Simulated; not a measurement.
Values are calculated unless marked as measured or tabulated.
All-electron atom: Kr in [Ar] 3d10 4s2 4p5.75 5s0.25 (fractional occupations, a model configuration). Code: a radial shooting solver on a logarithmic mesh with Libxc functionals. Model: Dirac Kohn-Sham, PBE, spin-unpolarised, spherical densities, point nucleus; open shells fill j = l - 1/2 first.

Normalised radial functions P(r) = r R(r) (large component), r in bohr:

```
   r/bohr * 3p3/2, o 4p1/2, + 5s1/2 (the largest magnitude, 1.37, reaches the edge; | marks zero, & curves that meet)
 0.001398                             &
 0.002224                             &
 0.003509                             &
 0.005581                             &
 0.008876                             &*
  0.01412                             |&*
  0.02227                             |& *
  0.03542                             + o    *
  0.05634                             +   o       *
  0.08889                            +|    o          *
   0.1414                            +|  o        *
   0.2248                        *  o +
   0.3576    *                 o      | +
   0.5642  *                      o   |+
   0.8973                *          + |       o
    1.427                          +* |               o
    2.252                             * +         o
    3.581                             *    o +
    5.695                             *o      +
    9.058                             &    +
    14.29                             & +
    22.73                             &
```

3p3/2: eigenvalue -194.20 eV, 1 radial node at r = 0.202 bohr, <r> = 0.544 bohr, 90 % of the charge inside 0.829 bohr. 4p1/2: eigenvalue -10.996 eV, 2 radial nodes at r = 0.191, 0.662 bohr, <r> = 1.89 bohr, 90 % of the charge inside 2.90 bohr. 5s1/2: eigenvalue -1.122 eV, 4 radial nodes at r = 0.0530, 0.216, 0.631, 1.94 bohr, <r> = 6.60 bohr, 90 % of the charge inside 10.3 bohr.

Run time: the run behind this took 0.17 s (wall time) on one thread (processor not recorded).
